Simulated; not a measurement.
Program: an electronic-structure code.

Input file:

```yaml
accuracy: low
crystal:
  lattice:
    - [7.173877, 0.0, 0.0]
    - [0.0, 7.173877, 0.0]
    - [0.0, 0.0, 7.173877]
  atoms:
    - { symbol: O, position: [0.501756, 0.17804606, 0.81433063] }
    - { symbol: H, position: [0.55673765, 0.06658556, 0.75372985] }
    - { symbol: H, position: [0.43788565, 0.13882945, 0.92609385] }
    - { symbol: O, position: [0.60793903, 0.6875111, 0.68039091] }
    - { symbol: H, position: [0.70389665, 0.78093563, 0.64394668] }
    - { symbol: H, position: [0.60211888, 0.61466608, 0.56029932] }
    - { symbol: O, position: [0.6943275, 0.58623608, 0.33547051] }
    - { symbol: H, position: [0.77385573, 0.69328969, 0.29970897] }
    - { symbol: H, position: [0.61935894, 0.56285517, 0.22187631] }
    - { symbol: O, position: [0.14663274, 0.82929681, 0.97307209] }
    - { symbol: H, position: [0.06621341, 0.81892074, 0.86006943] }
    - { symbol: H, position: [0.19395049, 0.70470512, 0.98218257] }
    - { symbol: O, position: [0.24754821, 0.70082047, 0.50617646] }
    - { symbol: H, position: [0.34287513, 0.75986431, 0.587178] }
    - { symbol: H, position: [0.12836601, 0.778356, 0.53321613] }
    - { symbol: O, position: [0.51823357, 0.53348223, -0.00266371] }
    - { symbol: H, position: [0.43147271, 0.44028352, -0.0335806] }
    - { symbol: H, position: [0.53962922, 0.60423176, -0.12140246] }
    - { symbol: O, position: [0.31764663, 0.1273229, 0.12294239] }
    - { symbol: H, position: [0.37853352, 0.08905379, 0.22944544] }
    - { symbol: H, position: [0.23332837, 0.02716278, 0.09471263] }
    - { symbol: O, position: [0.0660087, 0.40665288, 0.71221912] }
    - { symbol: H, position: [0.1041895, 0.5214466, 0.63379831] }
    - { symbol: H, position: [0.0588305, 0.30725114, 0.62170533] }
    - { symbol: Na, position: [0.77607447, 0.33241937, -0.16366676] }
    - { symbol: Br, position: [0.88908828, 0.9914621, 0.58771459] }
basis:
  ecutwfc: 420.0
kpoints:
  mp_grid: { grid: [1, 1, 1] }
hamiltonian:
  xc: pbe
  dispersion: d3bj
scf:
  occupations: { method: fermi_dirac, width: 0.05 }
  lower_state_search: "off"
  max_iter: 87
md:
  timestep: -0.5
  n_steps: 25
  ensemble: nve
  temperature: 350.0
  initial_velocities: maxwell_boltzmann
  seed: 361543
  masses: [{ species: H, mass: 2.014 }]
```

Launched with:

```bash
$ dft run input.yaml --threads 1 --pin off --max-ram 3072MiB --backend cpu --events-out ev --progress --plain --runs-dir out
```

Problem. Does this input run?

Solution. The program refused the input.

```
Error: invalid value for `md.timestep`: must be finite and > 0; got -0.5 fs
```

Time and hardware: the PBE-D3(BJ) dynamics run behind this (26 atoms in its input) lasted 0.03 s of wall time on one thread of Intel Xeon 6975P-C (Granite Rapids), with a peak memory of 0.054 GiB. The host was shared with other jobs. The program was a development build.
